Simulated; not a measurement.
Minus the highest occupied eigenvalue as an estimate of the ionisation energy, Xe40+ to Xe53+. The LB94 potential has the -1/r tail that LDA and GGA lack but no energy functional. All-electron calculation, scalar-relativistic Kohn-Sham, LB94 model potential, spin-polarised, spherical densities, finite nucleus; open shells are filled with parallel spins first (spin-orbit coupling, left out, can overturn this in heavy ions); Fermi nuclear charge, rms radius 4.7859 fm. Program: a radial shooting solver on a logarithmic mesh with Libxc functionals.

| species | configuration | HOMO | -e(HOMO) (eV) | <r> (bohr) | IE, NIST (eV) | kind |
|---|---|---|---|---|---|---|
| Xe40+ | [Ne] 3s2 3p2 | 3p up | 2927.0 | 0.266 | 2975 | theory |
| Xe41+ | [Ne] 3s2 3p1 | 3p up | 3013.5 | 0.264 | 3068 | theory |
| Xe42+ | [Ne] 3s2 | 3s | 3258.2 | 0.271 | 3243 | theory |
| Xe43+ | [Ne] 3s1 | 3s up | 3347.5 | 0.269 | 3333.8 | semi-emp. |
| Xe44+ | [Ne] | 2p | 7736.1 | 0.0981 | 7660 | theory |
| Xe45+ | [He] 2s2 2p5 | 2p down | 7966.9 | 0.0972 | 7889 | theory |
| Xe46+ | [He] 2s2 2p4 | 2p down | 8196.9 | 0.0964 | 8144 | theory |
| Xe47+ | [He] 2s2 2p3 | 2p up | 8486.4 | 0.0955 | 8382 | theory |
| Xe48+ | [He] 2s2 2p2 | 2p up | 8726.4 | 0.0947 | 8971 | theory |
| Xe49+ | [He] 2s2 2p1 | 2p up | 8965.4 | 0.0940 | 9243 | theory |
| Xe50+ | [He] 2s2 | 2s | 9587.8 | 0.108 | 9581 | theory |
| Xe51+ | [He] 2s1 | 2s up | 9814.1 | 0.108 | 9810.4 | theory |
| Xe52+ | [He] | 1s | 40249 | 0.0265 | 40271.7 | theory |
| Xe53+ | 1s1 | 1s up | 41217 | 0.0263 | 41299.9 | theory |

Reference values: NIST Atomic Spectra Database (exp. = measured, semi-emp. = semi-empirical, theory = theoretical value adopted there). Open shells are spherical and high-spin; term and fine-structure splittings are not resolved. Spin-orbit splitting is averaged out at the scalar-relativistic level.

Timing: 14 timed runs behind this took 0.02 to 0.11 s of wall time each (median 0.08 s), on one thread (processor not recorded).
